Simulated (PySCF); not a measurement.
PySCF input:

```python
from pyscf import gto, scf, dft

mol = gto.M(
    atom='''
    N     0.31261472    1.25451090   -0.39641471
    H     0.18725928    0.25330699   -0.16296087
    H    -0.50712005    1.58855477   -0.90975843
    H     1.14800761    1.37990138   -0.97317105
    F    -0.35123797   -1.28732517    0.42712043
    H    -0.26783118   -2.21185749    0.50966478
    H     0.41252304    1.79444460    0.46704467
    ''',
    basis='def2-tzvpd',
    charge=1,
    spin=0,
    verbose=4,
)

mf = dft.RKS(mol, xc='tpssh').density_fit(auxbasis='def2-universal-jkfit')
mf.grids.level = 3
mf.conv_tol = 1e-9
mf.max_cycle = 100
mf.max_memory = 1500
mf.kernel()
if not mf.converged:
    mf = mf.newton()
    mf.kernel(mf.make_rdm1())
mf.analyze()
```

Task: What final total energy does it print?

Result: -157.42745 Eh (TPSSh/def2-TZVPD).

It need not be the lowest isomer of its formula.
